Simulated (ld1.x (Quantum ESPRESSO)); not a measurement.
**curium: PAW pseudisation with LDA (PZ), scalar-relativistic reference atom.**

Cm (Z = 96), PAW, made with ld1.x (Quantum ESPRESSO) 7.5 (LDA (PZ), scalar-relativistic). Core [Xe] 4f14, reference 5d10 5f7 6s2 6p6 6d1 7s1.75 7p0 (charge +0.25). Waves: 6s (bound): rcut 1.70, rcutus 2.30 bohr; 7s (bound): rcut 1.70, rcutus 2.30 bohr; 6p (bound): rcut 2.20, rcutus 2.40 bohr; 7p (bound, empty): rcut 2.20, rcutus 2.40 bohr; 5d (bound): rcut 1.05, rcutus 1.35 bohr; 6d (bound): rcut 1.05, rcutus 1.35 bohr; 5f (bound): rcut 1.05, rcutus 1.10 bohr; 5f channel at 0.75 Ry: rcut 1.05, rcutus 1.10 bohr. Local part: all-electron potential smoothed inside 1.85 bohr (lloc = -2). Core correction: Bessel-smoothed model core inside 0.75 bohr. Augmentation charge: BESSEL, radius 1.05 bohr.

Poles of the logarithmic derivatives, all-electron (AE) and pseudo (PS). s: poles at -4.1, 4.0 (AE) and -4.1, 3.1 (PS) Ry. p: poles at -1.6 (AE) and -1.6 (PS) Ry. d: poles at 1.4 (AE) and 1.5 (PS) Ry. f: poles at -0.5 (AE) and -0.5 (PS) Ry. Test radius 2.60 bohr.

- Cutoffs needed: 160 Ry and 260 Ry (the cutoffs (Ry, on a coarse ladder) from which the occupation-weighted sum of valence levels, in a spherical-Bessel basis at the reference potential, stays within 10 and 1 mRy of its value at 400 Ry)
- Ghost test: no extra level below or beside the all-electron valence levels (s, p, d, f tested) (spherical-Bessel basis up to 400 Ry, 20 bohr box)
- Configuration tests: test run stopped at test 1 of 9 (negative rho)
- Lowest eigenvalue of the overlap operator: 0.09 (p channel)

Timing: the calculation behind this took 1.8 s (wall time) on one thread (processor not recorded).
